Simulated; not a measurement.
Reactions of CH7BSn (`[BH2][SnH2][CH3]`).

Calculated with an electronic-structure code (gas phase, PBE0-D4/def2-TZVP geometries, no zero-point term in ΔE). CBS: MP2 limit from def2 TZ/QZ plus the TZ coupled-cluster correction, frozen cores. This one scheme is used for every species. DFT in def2-TZVPP. B3LYP here is the variant with VWN-RPA as its local correlation; programs differ in this. def2 core potentials past Kr. For I, Sn outer-core shells are correlated without core-valence functions, which leaves a few kJ/mol of doubt a bond. Each species was taken in one conformer, which may not be the lowest.

| reaction | ωB97M-V (kcal/mol) | B3LYP-D4 (kcal/mol) | r2SCAN-D4 (kcal/mol) |
| --- | --- | --- | --- |
| `[BH2][SnH2][CH3]` + `CC(O)[SiH3]` → `BCC(O)[SiH3]` + `[CH3][SnH3]` | -4.9 | -4.3 | -4.7 |
| `[BH2][SnH2][CH3]` + `C#CCCCl` → `[CH3][SnH2][CH2]Cl` + `BCC#C` | -7.7 | -7.5 | -7.3 |
| `[BH2][SnH2][CH3]` + `CF` → `[BH2][SnH2][CH2]F` + CH₄ | 2.1 | 1.6 | 1.6 |
| `[BH2][SnH2][CH3]` + `CC(N)O` → `BNC(C)O` + `[CH3][SnH3]` | -41.7 | -41.9 | -41.7 |
| `[BH2][SnH2][CH3]` + `B[C](=C)[AlH2]` → `BC(B)=C` + `[CH3][SnH2][AlH2]` | -15.7 | -16.7 | -16.7 |
| `[BH2][SnH2][CH3]` + HI → `BI` + `[CH3][SnH3]` | -21.1 | -21.1 | -22.1 |
| `[BH2][SnH2][CH3]` + `COC(=N)Cl` → `BOC(=N)Cl` + `[CH3][SnH2][CH3]` | -48.7 | -48.2 | -47.7 |
| `[BH2][SnH2][CH3]` + `CCC(C)CO` → `[BH2][SnH2][OH]` + `CCC(C)CC` | -16.2 | -16.8 | -16.7 |
| `[BH2][SnH2][CH3]` + `[AlH2][O][SiH3]` → `[BH2][AlH][O][SiH3]` + `[CH3][SnH3]` | 3.9 | 3.6 | 3.5 |
| `[BH2][SnH2][CH3]` + `C[SiH3]` → `[CH3][SnH2][CH2][SiH3]` + BH₃ | 0.4 | 0.7 | 1.7 |

Problem. Give the CCSD(T)/CBS values in the same order. (Estimate.)

Solution. The calculation gave: -2.8, -7.1, 3.0, -39.5, -15.9, -20.9, -49.0, -17.2, 4.6, -0.6 kcal/mol.

Largest T1 diagnostic: 0.014, for `BOC(=N)Cl`.

Wall times of runs on species here (2 to 20 atoms): PBE0-D4/def2-TZVPP single point (28 runs), 0.25 to 6.5 s each on 2 to 4 threads, plus one NVIDIA H100 GPU for 3 of the runs; PBE0-D4/def2-TZVP vibrational analysis (20 runs), 1.7 s to 3.9 min each on 2 to 4 threads. They ran on various AMD EPYC, Arm Neoverse and Intel Xeon processors (where recorded). Some hosts and some GPUs were shared, and the program was a development build.
